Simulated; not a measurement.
A further run on cis-Sn(NCMe)2Cl4 (C₄H₆Cl₄N₂Sn).

```yaml
crystal:
  periodic: [false, false, false]
  atoms:
    - {symbol: Sn, position_ang: [-0.904870, 0.014266, -0.855335]}
    - {symbol: N, position_ang: [-0.713630, 0.006574, 1.615047]}
    - {symbol: C, position_ang: [-1.496578, 0.007612, 2.482627]}
    - {symbol: C, position_ang: [-2.529423, 0.009101, 3.498249]}
    - {symbol: H, position_ang: [-3.509489, 0.017096, 2.976929]}
    - {symbol: H, position_ang: [-2.451217, 0.910239, 4.137604]}
    - {symbol: H, position_ang: [-2.461605, -0.898411, 4.129748]}
    - {symbol: Cl, position_ang: [-0.687556, 0.017838, -3.238802]}
    - {symbol: N, position_ang: [1.552737, -0.007777, -0.847699]}
    - {symbol: C, position_ang: [2.466399, -0.016130, -1.574292]}
    - {symbol: C, position_ang: [3.557355, -0.026421, -2.527739]}
    - {symbol: H, position_ang: [3.122929, -0.023696, -3.548648]}
    - {symbol: H, position_ang: [4.177775, -0.935373, -2.401938]}
    - {symbol: H, position_ang: [4.193325, 0.872019, -2.403762]}
    - {symbol: Cl, position_ang: [-3.274221, 0.033525, -0.476960]}
    - {symbol: Cl, position_ang: [-0.501296, 2.339092, -0.476023]}
    - {symbol: Cl, position_ang: [-0.540665, -2.319555, -0.489018]}
basis:
  gaussian: {orbitals: def2-mTZVPP}
magnetization: {spin_polarized: false, initial_magnetization: 2}
hamiltonian: {xc: {name: wB97M-V}}
```

```sh
$ dft run in.yaml --threads 2 --pin off --events-out ev --progress --plain --max-ram 32768MiB --backend cuda --devices 0, --max-vram 18GiB
```

Shortened log:

```
Functional definition: wB97M-V
2815 factors; integrals over basis functions are off by at most 1.1e-3 eV
658 factors; integrals over basis functions are off by at most 7.4e-6 eV
mean field evaluation 1: about -63137.0651 eV, gradient 5.8e1 eV
mean field evaluation 2: about -63137.2908 eV, gradient 5.8e1 eV
mean field evaluation 4: about -63144.2208 eV, gradient 1.5e1 eV
mean field evaluation 8: about -63144.7442 eV, gradient 1.6e0 eV
mean field evaluation 16: about -63144.7517 eV, gradient 7.6e-2 eV
mean field evaluation 32: about -63144.7792 eV, gradient 2.4e-5 eV
mean field evaluation 64: about -63144.6158 eV, gradient 7.8e-1 eV
mean field -63144.77916083 eV, -2320.5278330921 hartree, gradient 6.4e-6 eV, S^2 2.000000; 6 other end points of the search recorded, 0 dependent functions left out
reference -63144.77923002 eV, -2320.5278356346 hartree; 68, 66 occupied and 230, 232 virtual orbitals, 2815 factors
Total energy: -63144.77923002 eV, -2320.5278356346 hartree
```

Run time 56 s (2 threads of AMD EPYC 7R13 on a shared host and a share (18 GiB) of an NVIDIA H100 80GB HBM3), peak host memory 1.3 GiB.

In the def2 sets Sn takes a core potential; there is no spin–orbit coupling.

With spin_polarized false and unpaired electrons the run is restricted open-shell.
